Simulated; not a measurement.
# Nudged elastic band run: BClH5NO

Input:

```yaml
crystal:
  periodic: [false, false, false]
  atoms:
    - { symbol: B, position_ang: [-0.151778, -0.279097, -0.090451] }
    - { symbol: Cl, position_ang: [-0.292649, -0.708782, 1.654075] }
    - { symbol: H, position_ang: [0.903449, 0.073794, -0.502588] }
    - { symbol: "N", position_ang: [-1.259376, -0.437241, -0.911468] }
    - { symbol: H, position_ang: [-2.159795, -0.760875, -0.583868] }
    - { symbol: H, position_ang: [-1.229062, -0.203405, -1.894161] }
    - { symbol: O, position_ang: [-0.313218, 2.584406, 0.881087] }
    - { symbol: H, position_ang: [-1.200594, 2.317029, 1.165857] }
    - { symbol: H, position_ang: [0.263624, 2.129871, 1.514419] }
basis:
  gaussian: { orbitals: "6-31G*" }
hamiltonian:
  xc: b3lyp
neb:
  order_check: false
  images: 5
  f_tol: 0.03
  max_iterations: 60
  final_atoms:
    - { symbol: B, position_ang: [-0.46253791, 0.09681929, -0.32955764] }
    - { symbol: Cl, position_ang: [0.97145347, 1.5218965, 3.33504929] }
    - { symbol: H, position_ang: [0.46007952, -0.65298583, -0.23960368] }
    - { symbol: "N", position_ang: [-1.42845665, -0.08156556, -1.33284495] }
    - { symbol: H, position_ang: [-1.36141599, -0.8416795, -1.99375001] }
    - { symbol: H, position_ang: [-2.24027, 0.50398031, -1.47982167] }
    - { symbol: O, position_ang: [-0.50991282, 1.12675848, 0.59709964] }
    - { symbol: H, position_ang: [-1.27277386, 1.71773794, 0.50702887] }
    - { symbol: H, position_ang: [0.40443524, 1.32473837, 2.16930214] }
  initial_path:
    images:
      - { positions_ang: [[-0.151778, -0.279097, -0.090451], [-0.292649, -0.708782, 1.654075], [0.903449, 0.073794, -0.502588], [-1.259376, -0.437241, -0.911468], [-2.159795, -0.760875, -0.583868], [-1.229062, -0.203405, -1.894161], [-0.313218, 2.584406, 0.881087], [-1.200594, 2.317029, 1.165857], [0.263624, 2.129871, 1.514419]] }
      - { positions_ang: [[-0.0951489, -0.18070189, -0.05286076], [-0.19729172, -0.44478323, 1.84643737], [0.95385037, 0.05974717, -0.52235217], [-1.2778336, -0.30858289, -0.86295728], [-2.09252217, -0.80248137, -0.60561701], [-1.34706268, 0.11009578, -1.73671471], [-0.29336926, 2.26709864, 0.75727237], [-1.20012884, 2.17813352, 0.86951247], [0.1101078, 1.83717427, 1.54018172]] }
      - { positions_ang: [[-0.03851979, -0.08230678, -0.01527052], [-0.10193444, -0.18078446, 2.03879974], [1.00425175, 0.04570034, -0.54211633], [-1.2962912, -0.17992478, -0.81444656], [-2.02524934, -0.84408774, -0.62736602], [-1.46506337, 0.42359656, -1.57926843], [-0.27352052, 1.94979129, 0.63345773], [-1.19966368, 2.03923804, 0.57316794], [-0.04340841, 1.54447754, 1.56594444]] }
      - { positions_ang: [[0.01810931, 0.01608832, 0.02231972], [-0.00657716, 0.08321431, 2.23116211], [1.05465312, 0.03165351, -0.5618805], [-1.3147488, -0.05126667, -0.76593584], [-1.95797651, -0.88569411, -0.64911503], [-1.58306405, 0.73709734, -1.42182214], [-0.25367179, 1.63248393, 0.5096431], [-1.19919852, 1.90034255, 0.27682341], [-0.19692461, 1.25178081, 1.59170716]] }
      - { positions_ang: [[-0.14210643, 0.04299864, -0.09497273], [0.31943305, 0.56277504, 2.5991245], [0.85646192, -0.1965596, -0.45445489], [-1.35265142, -0.0613663, -0.95490554], [-1.759123, -0.87102257, -1.09732669], [-1.8021327, 0.65939167, -1.44115532], [-0.33908547, 1.46390878, 0.53879528], [-1.22372363, 1.83947435, 0.35355857], [0.00352867, 1.2761, 1.78423882]] }
      - { positions_ang: [[-0.30232217, 0.06990896, -0.21226518], [0.64544326, 1.04233577, 2.9670869], [0.65827072, -0.42477272, -0.34702928], [-1.39055403, -0.07146593, -1.14387524], [-1.56026949, -0.85635104, -1.54553835], [-2.02120135, 0.58168599, -1.4604885], [-0.42449915, 1.29533363, 0.56794746], [-1.24824875, 1.77860615, 0.43029372], [0.20398196, 1.30041918, 1.97677048]] }
      - { positions_ang: [[-0.46253791, 0.09681929, -0.32955764], [0.97145347, 1.5218965, 3.33504929], [0.46007952, -0.65298583, -0.23960368], [-1.42845665, -0.08156556, -1.33284495], [-1.36141599, -0.8416795, -1.99375001], [-2.24027, 0.50398031, -1.47982167], [-0.50991282, 1.12675848, 0.59709964], [-1.27277386, 1.71773794, 0.50702887], [0.40443524, 1.32473837, 2.16930214]] }
```

Launched with:

```bash
$ dft run input.yaml --threads 1 --pin off --max-ram 2048MiB --backend cpu --events-out ev --progress --plain --runs-dir out
```

Output, in part (warnings, iteration lines):

```
NEB end point (image 0): max|allowed force component| = 2.497e-2 eV/Å (the criterion of neb.relax_end_points is 1.000e-2)
NEB end point (image 6): max|allowed force component| = 1.606e-2 eV/Å (the criterion of neb.relax_end_points is 1.000e-2)
NEB iter   1: max|band force component| = 1.003e1 eV/Å  barrier→ = 3.9148 eV  barrier← = 4.3695 eV  Δτ_max = 0.1991 Å  (176 SCF iters)
NEB iter   2: max|band force component| = 3.454e0 eV/Å  barrier→ = 1.9146 eV  barrier← = 2.3694 eV  Δτ_max = 0.2000 Å  (140 SCF iters)
NEB iter   3: max|band force component| = 1.803e0 eV/Å  barrier→ = 1.3546 eV  barrier← = 1.8094 eV  Δτ_max = 0.2000 Å  (143 SCF iters)
NEB iter   4: max|band force component| = 1.083e0 eV/Å  barrier→ = 1.0257 eV  barrier← = 1.4805 eV  Δτ_max = 0.1890 Å  (141 SCF iters)
NEB iter   5: max|band force component| = 1.334e0 eV/Å  barrier→ = 0.9844 eV  barrier← = 1.4392 eV  Δτ_max = 0.0994 Å  (144 SCF iters)
NEB iter   6: max|band force component| = 7.410e-1 eV/Å  barrier→ = 0.8350 eV  barrier← = 1.2897 eV  Δτ_max = 0.0603 Å  (140 SCF iters)
NEB iter   7: max|band force component| = 8.159e-1 eV/Å  barrier→ = 0.7397 eV  barrier← = 1.1944 eV  Δτ_max = 0.0308 Å  (138 SCF iters)
NEB iter   8: max|band force component| = 7.377e-1 eV/Å  barrier→ = 0.6846 eV  barrier← = 1.1394 eV  Δτ_max = 0.0304 Å  (140 SCF iters)
NEB iter   9: max|band force component| = 6.812e-1 eV/Å  barrier→ = 0.6337 eV  barrier← = 1.0884 eV  Δτ_max = 0.0610 Å  (140 SCF iters)
NEB iter  10: max|band force component| = 5.321e-1 eV/Å  barrier→ = 0.5714 eV  barrier← = 1.0262 eV  Δτ_max = 0.1207 Å  (136 SCF iters)
NEB iter  11: max|band force component| = 4.705e-1 eV/Å  barrier→ = 0.6162 eV  barrier← = 1.0710 eV  CI = image 2  Δτ_max = 0.1216 Å  (133 SCF iters)
NEB iter  12: max|band force component| = 1.469e0 eV/Å  barrier→ = 0.8367 eV  barrier← = 1.2915 eV  CI = image 2  Δτ_max = 0.0606 Å  (140 SCF iters)
NEB iter  13: max|band force component| = 1.451e0 eV/Å  barrier→ = 0.8720 eV  barrier← = 1.3267 eV  CI = image 2  Δτ_max = 0.1207 Å  (132 SCF iters)
NEB iter  14: max|band force component| = 1.398e0 eV/Å  barrier→ = 0.9267 eV  barrier← = 1.3815 eV  CI = image 2  Δτ_max = 0.1975 Å  (141 SCF iters)
NEB iter  15: max|band force component| = 1.566e0 eV/Å  barrier→ = 0.9597 eV  barrier← = 1.4145 eV  CI = image 2  Δτ_max = 0.0997 Å  (140 SCF iters)
NEB iter  16: max|band force component| = 9.047e-1 eV/Å  barrier→ = 0.9295 eV  barrier← = 1.3842 eV  CI = image 2  Δτ_max = 0.1984 Å  (131 SCF iters)
NEB iter  17: max|band force component| = 7.682e-1 eV/Å  barrier→ = 0.8331 eV  barrier← = 1.2879 eV  CI = image 2  Δτ_max = 0.1988 Å  (135 SCF iters)
NEB iter  18: max|band force component| = 8.981e-1 eV/Å  barrier→ = 0.6911 eV  barrier← = 1.1459 eV  CI = image 2  Δτ_max = 0.0998 Å  (139 SCF iters)
NEB iter  19: max|band force component| = 1.258e0 eV/Å  barrier→ = 0.7128 eV  barrier← = 1.1676 eV  CI = image 2  Δτ_max = 0.0997 Å  (124 SCF iters)
NEB iter  20: max|band force component| = 1.250e0 eV/Å  barrier→ = 0.6653 eV  barrier← = 1.1201 eV  CI = image 2  Δτ_max = 0.1976 Å  (129 SCF iters)
NEB iter  21: max|band force component| = 1.041e0 eV/Å  barrier→ = 0.7195 eV  barrier← = 1.1743 eV  CI = image 2  Δτ_max = 0.1973 Å  (133 SCF iters)
NEB iter  22: max|band force component| = 1.032e0 eV/Å  barrier→ = 0.7500 eV  barrier← = 1.2048 eV  CI = image 2  Δτ_max = 0.1974 Å  (133 SCF iters)
NEB iter  23: max|band force component| = 3.749e-1 eV/Å  barrier→ = 0.7488 eV  barrier← = 1.2036 eV  CI = image 2  Δτ_max = 0.1844 Å  (141 SCF iters)
NEB iter  24: max|band force component| = 3.409e-1 eV/Å  barrier→ = 0.7333 eV  barrier← = 1.1881 eV  CI = image 2  Δτ_max = 0.1966 Å  (140 SCF iters)
NEB iter  25: max|band force component| = 5.663e-1 eV/Å  barrier→ = 0.7266 eV  barrier← = 1.1813 eV  CI = image 2  Δτ_max = 0.1977 Å  (141 SCF iters)
NEB iter  26: max|band force component| = 1.510e-1 eV/Å  barrier→ = 0.7260 eV  barrier← = 1.1808 eV  CI = image 2  Δτ_max = 0.1975 Å  (139 SCF iters)
NEB iter  27: max|band force component| = 4.019e-1 eV/Å  barrier→ = 0.7520 eV  barrier← = 1.2067 eV  CI = image 2  Δτ_max = 0.0996 Å  (140 SCF iters)
NEB iter  28: max|band force component| = 4.273e-1 eV/Å  barrier→ = 0.7389 eV  barrier← = 1.1937 eV  CI = image 2  Δτ_max = 0.1974 Å  (132 SCF iters)
NEB iter  29: max|band force component| = 1.044e0 eV/Å  barrier→ = 0.7512 eV  barrier← = 1.2060 eV  CI = image 2  Δτ_max = 0.0982 Å  (139 SCF iters)
NEB iter  30: max|band force component| = 1.124e0 eV/Å  barrier→ = 0.7454 eV  barrier← = 1.2001 eV  CI = image 3  Δτ_max = 0.2000 Å  (135 SCF iters)
NEB iter  31: max|band force component| = 1.177e0 eV/Å  barrier→ = 0.9142 eV  barrier← = 1.3690 eV  CI = image 3  Δτ_max = 0.2000 Å  (134 SCF iters)
NEB iter  32: max|band force component| = 3.924e0 eV/Å  barrier→ = 1.2679 eV  barrier← = 1.7226 eV  CI = image 3  Δτ_max = 0.1000 Å  (139 SCF iters)
NEB iter  33: max|band force component| = 3.860e0 eV/Å  barrier→ = 1.2241 eV  barrier← = 1.6789 eV  CI = image 3  Δτ_max = 0.1987 Å  (136 SCF iters)
NEB iter  34: max|band force component| = 1.003e0 eV/Å  barrier→ = 0.9188 eV  barrier← = 1.3735 eV  CI = image 3  Δτ_max = 0.0880 Å  (134 SCF iters)
NEB iter  35: max|band force component| = 8.448e-1 eV/Å  barrier→ = 0.8762 eV  barrier← = 1.3310 eV  CI = image 3  Δτ_max = 0.1985 Å  (132 SCF iters)
NEB iter  36: max|band force component| = 5.502e-1 eV/Å  barrier→ = 0.7654 eV  barrier← = 1.2201 eV  CI = image 3  Δτ_max = 0.1986 Å  (141 SCF iters)
NEB iter  37: max|band force component| = 5.866e-1 eV/Å  barrier→ = 0.6628 eV  barrier← = 1.1176 eV  CI = image 2  Δτ_max = 0.1973 Å  (138 SCF iters)
NEB iter  38: max|band force component| = 5.905e-1 eV/Å  barrier→ = 0.7379 eV  barrier← = 1.1927 eV  CI = image 2  Δτ_max = 0.1957 Å  (134 SCF iters)
NEB iter  39: max|band force component| = 2.033e0 eV/Å  barrier→ = 0.7480 eV  barrier← = 1.2027 eV  CI = image 2  Δτ_max = 0.1004 Å  (144 SCF iters)
NEB iter  40: max|band force component| = 5.914e-1 eV/Å  barrier→ = 0.7313 eV  barrier← = 1.1860 eV  CI = image 2  Δτ_max = 0.1650 Å  (136 SCF iters)
NEB iter  41: max|band force component| = 3.679e-1 eV/Å  barrier→ = 0.7146 eV  barrier← = 1.1694 eV  CI = image 2  Δτ_max = 0.1963 Å  (131 SCF iters)
NEB iter  42: max|band force component| = 4.464e-1 eV/Å  barrier→ = 0.7103 eV  barrier← = 1.1650 eV  CI = image 2  Δτ_max = 0.1002 Å  (139 SCF iters)
NEB iter  43: max|band force component| = 2.649e-1 eV/Å  barrier→ = 0.7064 eV  barrier← = 1.1611 eV  CI = image 2  Δτ_max = 0.0998 Å  (139 SCF iters)
NEB iter  44: max|band force component| = 2.233e-1 eV/Å  barrier→ = 0.7042 eV  barrier← = 1.1590 eV  CI = image 2  Δτ_max = 0.1000 Å  (139 SCF iters)
NEB iter  45: max|band force component| = 7.463e-1 eV/Å  barrier→ = 0.7032 eV  barrier← = 1.1580 eV  CI = image 2  Δτ_max = 0.0505 Å  (138 SCF iters)
NEB iter  46: max|band force component| = 2.386e-1 eV/Å  barrier→ = 0.7028 eV  barrier← = 1.1576 eV  CI = image 2  Δτ_max = 0.0995 Å  (134 SCF iters)
NEB iter  47: max|band force component| = 3.726e-1 eV/Å  barrier→ = 0.7026 eV  barrier← = 1.1574 eV  CI = image 2  Δτ_max = 0.0501 Å  (132 SCF iters)
NEB iter  48: max|band force component| = 1.127e0 eV/Å  barrier→ = 0.7127 eV  barrier← = 1.1675 eV  CI = image 4  Δτ_max = 0.0503 Å  (122 SCF iters)
NEB iter  49: max|band force component| = 1.093e0 eV/Å  barrier→ = 0.7553 eV  barrier← = 1.2100 eV  CI = image 4  Δτ_max = 0.1006 Å  (126 SCF iters)
NEB iter  50: max|band force component| = 1.010e0 eV/Å  barrier→ = 0.8200 eV  barrier← = 1.2748 eV  CI = image 4  Δτ_max = 0.1997 Å  (138 SCF iters)
NEB iter  51: max|band force component| = 4.222e0 eV/Å  barrier→ = 1.0403 eV  barrier← = 1.4951 eV  CI = image 4  Δτ_max = 0.0997 Å  (145 SCF iters)
NEB iter  52: max|band force component| = 3.289e0 eV/Å  barrier→ = 0.9115 eV  barrier← = 1.3662 eV  CI = image 4  Δτ_max = 0.1970 Å  (139 SCF iters)
NEB iter  53: max|band force component| = 6.437e0 eV/Å  barrier→ = 0.8148 eV  barrier← = 1.2695 eV  CI = image 3  Δτ_max = 0.0998 Å  (141 SCF iters)
NEB iter  54: max|band force component| = 5.092e0 eV/Å  barrier→ = 0.7757 eV  barrier← = 1.2304 eV  CI = image 4  Δτ_max = 0.2000 Å  (136 SCF iters)
NEB iter  55: max|band force component| = 9.917e-1 eV/Å  barrier→ = 0.7253 eV  barrier← = 1.1800 eV  CI = image 4  Δτ_max = 0.1770 Å  (130 SCF iters)
NEB iter  56: max|band force component| = 3.402e-1 eV/Å  barrier→ = 0.7129 eV  barrier← = 1.1676 eV  CI = image 4  Δτ_max = 0.2000 Å  (131 SCF iters)
NEB iter  57: max|band force component| = 3.230e-1 eV/Å  barrier→ = 0.7077 eV  barrier← = 1.1624 eV  CI = image 4  Δτ_max = 0.1907 Å  (129 SCF iters)
NEB iter  58: max|band force component| = 4.806e-1 eV/Å  barrier→ = 0.7029 eV  barrier← = 1.1576 eV  CI = image 4  Δτ_max = 0.0761 Å  (131 SCF iters)
NEB iter  59: max|band force component| = 2.796e-1 eV/Å  barrier→ = 0.7023 eV  barrier← = 1.1570 eV  CI = image 4  Δτ_max = 0.0974 Å  (124 SCF iters)
NEB iter  60: max|band force component| = 2.438e-1 eV/Å  barrier→ = 0.7021 eV  barrier← = 1.1568 eV  CI = image 4  Δτ_max = 0.0944 Å  (125 SCF iters)
Error: NEB band did not converge after 60 iterations: max|band force component| = 2.44e-1 eV/Å (threshold 3.0e-2); raise `neb.max_iterations` in a new run, which can start from the last band evaluated (`neb.initial_path`, with `crystal.atoms` and `neb.final_atoms` set to its first and last images), …
```

It did not converge within its limit. The band didn't meet its force threshold, so its energies are provisional: the largest band force was still 0.24 eV/Å, and over the last iterations the top stayed at 0.70 eV. Neighbouring images lie up to 1.8 Å apart, so the band is torn or far too coarse. The orbitals stay closed-shell, which can raise the energy where a bond breaks towards radicals; this wasn't checked here.

Final band (atoms are numbered from 1 in the order of the input):

| image | path coordinate (Å) | energy (kcal/mol) | B1–Cl2 (Å) | O7–H9 (Å) | B1–O7 (Å) |
| --- | --- | --- | --- | --- | --- |
| 0 | 0.00 | 0.0 | 1.80 | 0.97 | 3.03 |
| 1 | 1.60 | 9.8 | 1.87 | 0.98 | 1.75 |
| 2 | 3.20 | 11.1 | 1.87 | 0.97 | 1.96 |
| 3 | 4.80 | 1.1 | 1.81 | 0.97 | 2.73 |
| 4 | 6.39 | 16.2 | 2.44 | 1.07 | 1.54 |
| 5 | 8.14 | -9.6 | 3.75 | 1.84 | 1.39 |
| 6 | 9.90 | -10.5 | 4.19 | 1.83 | 1.39 |

Time of the run: 13 min on 1 thread of Arm Neoverse V2, on a shared host, peak memory 0.17 GiB.
